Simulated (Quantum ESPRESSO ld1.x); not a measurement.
All-electron atom: At+ in [Hg] 6p4 (the NIST ground configuration).

Method: Dirac Kohn-Sham, PW86 exchange with PBE correlation, spin-unpolarised, spherical densities, point nucleus; open shells are shared between the two j in proportion to 2j + 1; computed with ld1.x of Quantum ESPRESSO 7.5.

Energy parts (hartree):
total: -22927.60
kinetic: 27083.61
electron-nucleus: -58325.04
Hartree: 8729.60
exchange-correlation: -415.77

Orbitals (lengths in bohr, moments of r in powers of bohr):
orbital     occ.  eigenvalue (hartree)      <r^2>    <1/r>
1s1/2          2              -3519.81  0.0003247    107.5
2s1/2          2              -637.666   0.004849    26.73
2p1/2          2              -612.990   0.003395    26.64
2p3/2          4              -517.414   0.004571    20.80
3s1/2          2              -155.822    0.03137    9.784
3p1/2          2              -144.688    0.02843    9.682
3p3/2          4              -123.139    0.03469    8.151
3d3/2          4              -105.115    0.02633    8.050
3d5/2          6              -100.589    0.02801    7.718
4s1/2          2              -36.9725     0.1488    4.165
4p1/2          2              -32.0894     0.1502    4.052
4p3/2          4              -26.7167     0.1800    3.527
4d3/2          4              -18.8320     0.1846    3.334
4d5/2          6              -17.8305     0.1946    3.218
4f5/2          6              -7.57107     0.2044    2.905
4f7/2          8              -7.33273     0.2102    2.861
5s1/2          2              -7.14830     0.6984    1.766
5p1/2          2              -5.41134     0.7858    1.647
5p3/2          4              -4.32482     0.9536    1.456
5d3/2          4              -1.85953      1.391    1.196
5d5/2          6              -1.71641      1.486    1.153
6s1/2          2              -1.01407      4.184   0.6733
6p1/2    1.33333              -0.61885      5.905   0.5625
6p3/2    2.66667              -0.49808      7.536   0.4908
7s1/2          0              -0.20084      28.05   0.2522
6d3/2          0              -0.14103      23.96   0.2752
6d5/2          0              -0.13557      25.55   0.2660
7p1/2          0              -0.12727      45.35   0.1993
7p3/2          0              -0.11151      55.65   0.1796
5f5/2          0              -0.03632      202.1  0.09380
5f7/2          0              -0.03630      202.6  0.09355

The highest occupied level is 6p3/2 at -13.553 eV. Summed over all electrons, <r^2> = 64.30 bohr^2, which gives a Langevin (diamagnetic) susceptibility term of -50.9 x 10^-6 cm^3/mol.

Run time: the run behind this took 0.98 s (wall time) on one thread of Intel Xeon at 2.6 GHz. The host was shared with other jobs.
